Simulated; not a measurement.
Calculated with an electronic-structure code (gas phase, PBE0-D4/def2-TZVP geometries, no zero-point term in ΔE). CCSD(T)/CBS adds triple-zeta CCSD(T) − MP2 to the extrapolated MP2 energy (def2 sets, frozen cores). Functionals use def2-TZVPP. B3LYP here is the variant with VWN-RPA as its local correlation; programs differ in this. For Ge outer-core shells are correlated without core-valence functions, which leaves a few kJ/mol of doubt a bond. Scalar relativity is left out up to krypton. One conformer a species, not always the lowest.

Reaction (redistribution): `BOBF` + `[AlH2][CH2][CH2][GeH3]` → `FB[CH2][GeH3]` + `BO[CH2][AlH2]`

```csv
level,ΔE (kcal/mol)
B2PLYP,34.3
B3LYP,32.9
```

Q: What does CCSD(T)/CBS give? (An estimate is asked.)

A: the program gave: +35.5 kcal/mol. The listed levels differ from it by -1.2, -2.6 kcal/mol.

Largest T1 diagnostic among the species: 0.014.

From PBE to PBE0 (25 % exact exchange), in def2-TZVPP and without D4, ΔE moves by +2.2 kcal/mol. In def2-TZVPP, CCSD(T) changes the Hartree–Fock value by −2.6 kcal/mol (the triples alone add −0.5 kcal/mol) and MP2 changes it by −0.9 kcal/mol.

CCSD(T)/CBS has its own doubt, a few kJ/mol and more with outer-core shells, so smaller differences from it don't rank the levels.

Wall-clock times of runs on species here (7 to 13 atoms): PBE0-D4/def2-TZVPP single point (4 runs), 1.8 to 4.5 s each; PBE0-D4/def2-TZVP vibrational analysis (3 runs), 52 s to 2.4 min each. They ran on 2 to 4 threads of various AMD EPYC, Arm Neoverse and Intel Xeon processors. The hosts were shared, so the times are rough. The program was a development build.
